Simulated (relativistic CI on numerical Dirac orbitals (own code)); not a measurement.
What each ingredient does to the levels of Pa XIV

Base calculation: Dirac-Coulomb-Breit CI, orbitals from a KLI potential per configuration, a model potential for QED, unscaled Slater integrals.

CI space (outside the closed core [Kr] 4d10 4f14 5s2): 5p6 5d10, 5p6 5d9 5f, 5p6 5d9 6s, 5p6 5d9 6p, 5p6 5d9 5g, 5p5 5d10 5f, 5p6 5d9 6d, 5p6 5d9 7s, 5p5 5d10 5g, 5p6 5d9 7p. Double excitations out of closed p, d and f shells are left out; levels of such configurations are missing from the list, as are those of other unlisted configurations, and high levels can miss mixing partners.

Variants: (1) only the first 3 configurations. Shifts of the energy above 5p6 5d10 1S_0, in cm⁻¹, for the lowest level and the first level of each name with at least 55 % of one term (blank where a level changes its place among those of its configuration and J or its character, or is not in the variant):

| Level | Base | Δ(1) |
| --- | --- | --- |
| 5p6 5d10 1S_0 | 0 | 0 |
| 5p6 5d9 6s 3D_3 | 546617 | +278 |
| 5p6 5d9 6s 3D_1 | 610467 | +302 |
| 5p6 5d9 6p 3P°_2 | 727634 |  |
| 5p6 5d9 5f 3P°_0 | 779892 | +130 |
| 5p6 5d9 5f 3P°_1 | 786276 | +1379 |
| 5p6 5d9 6p 3F°_2 | 791149 |  |
| 5p6 5d9 5f 3P°_2 | 802156 | -557 |
| 5p6 5d9 5f 3H°_5 | 806023 | +845 |
| 5p6 5d9 5f 3H°_6 | 807114 | +1017 |
| 5p6 5d9 5f 3G°_5 | 831977 | +295 |
| 5p6 5d9 5f 3D°_1 | 843398 | +822 |
| 5p6 5d9 6p 3F°_4 | 843719 |  |
| 5p6 5d9 6p 3D°_3 | 855321 |  |

At this charge transitions that keep the count of f electrons are usually good to a few per cent. Levels and lines within the n = 5 or 6 shells can be off by up to 10 % or somewhat more, and those that change n by about 2 %, since core polarisation is missing. Levels that differ in their count of f electrons can be misplaced by several ten thousand cm⁻¹, since the correlation energy of f electrons is missing or only estimated; rates across such gaps can be off by orders of magnitude.

Ionisation energy from one configuration of each of the two ions, the ground ones as tabulated or assumed: base 291.858 eV. The NIST ASD value (theoretical) is 292 ± 3 eV.

LS names give the leading component of a level, which can be under half, so a name can repeat, a term be missing and a line seem to break the LS rules.

Of two timed runs behind this, the shorter took 0.28 s of wall time and the longer 1 s, on one thread of Intel Xeon Platinum 8488C (Sapphire Rapids). The hosts were shared with other jobs.
